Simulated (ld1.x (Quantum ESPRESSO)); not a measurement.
**K RRKJ: all-electron and pseudo phase curves**

- Element: K
- Generator: ld1.x (Quantum ESPRESSO) 7.5
- Type: norm-conserving RRKJ (Kleinman–Bylander form)
- Functional: PBE
- Relativity: fully relativistic
- Frozen core: [Ne]
- Valence charge: 9
- Reference configuration: 3s2 3p6 4s0.5 4p0.5
- Partial waves: 3s (bound): rc 1.50 bohr; 3d channel at -0.15 Ry: rc 1.30 bohr; 3p (bound): rc 1.35 bohr
- Local potential: the p channel
- Core correction: none
- rho0: 0.01

Open shells are filled in proportion to 2j + 1 (rel_dist='average').

Occupied shells without a wave of their own: 4p, 4s. They enter only through the test configuration that unscreens the potential.

The phase is arctan(r·u′/u) with u = r·R(r), unwrapped; energies in Ry, scanned from -5 to 5 Ry. A pole is an energy at which the radial function vanishes at the test radius. The pseudo phase is shifted by a multiple of π to meet the all-electron one at the reference energy, and phase errors are pseudo minus all-electron; the curves can meet again beyond the range given. Levels narrower than the energy grid can be missing from the lists of poles.

| channel | radius (bohr) | reference energy (Ry) | poles, all-electron | poles, pseudo | unbroken range about the reference energy with phases within 0.05 rad | phase error 1 Ry above the reference energy (rad) |
| --- | --- | --- | --- | --- | --- | --- |
| s | 1.65 | -2.65 | -0.58 | -0.60 | below 4.9 | -0.001 |
| p1/2 | 1.65 | -1.45 | 0.97 | 0.98 | the whole range | +0.006 |
| p3/2 | 1.65 | -1.43 | 1.02 | 0.98 | the whole range | -0.004 |
| d3/2 | 1.65 | -0.15 | 2.96 | 3.02 | the whole range | +0.003 |
| d5/2 | 1.65 | -0.15 | 2.96 | 3.02 | the whole range | +0.003 |

Phases in the d5/2 channel:

| E (Ry) | all-electron | pseudo |
| --- | --- | --- |
| -5.00 | 1.292 | 1.292 |
| -4.74 | 1.284 | 1.284 |
| -4.48 | 1.275 | 1.275 |
| -4.22 | 1.265 | 1.266 |
| -3.96 | 1.254 | 1.255 |
| -3.70 | 1.242 | 1.243 |
| -3.44 | 1.229 | 1.229 |
| -3.18 | 1.214 | 1.214 |
| -2.92 | 1.196 | 1.197 |
| -2.66 | 1.177 | 1.177 |
| -2.40 | 1.153 | 1.154 |
| -2.14 | 1.126 | 1.126 |
| -1.88 | 1.093 | 1.093 |
| -1.62 | 1.052 | 1.053 |
| -1.36 | 1.001 | 1.001 |
| -1.10 | 0.935 | 0.935 |
| -0.84 | 0.846 | 0.846 |
| -0.58 | 0.723 | 0.723 |
| -0.32 | 0.547 | 0.547 |
| -0.06 | 0.293 | 0.293 |
| 0.20 | -0.048 | -0.047 |
| 0.46 | -0.426 | -0.424 |
| 0.72 | -0.751 | -0.749 |
| 0.98 | -0.988 | -0.985 |
| 1.24 | -1.153 | -1.149 |
| 1.50 | -1.269 | -1.265 |
| 1.76 | -1.354 | -1.350 |
| 2.02 | -1.420 | -1.415 |
| 2.28 | -1.472 | -1.466 |
| 2.54 | -1.514 | -1.508 |
| 2.80 | -1.551 | -1.544 |
| 3.06 | -1.582 | -1.575 |
| 3.32 | -1.611 | -1.602 |
| 3.58 | -1.637 | -1.627 |
| 3.84 | -1.661 | -1.650 |
| 4.10 | -1.685 | -1.672 |
| 4.36 | -1.708 | -1.694 |
| 4.62 | -1.731 | -1.715 |
| 4.88 | -1.755 | -1.736 |

The run behind this took 1.1 s (wall time) on one thread (processor not recorded).
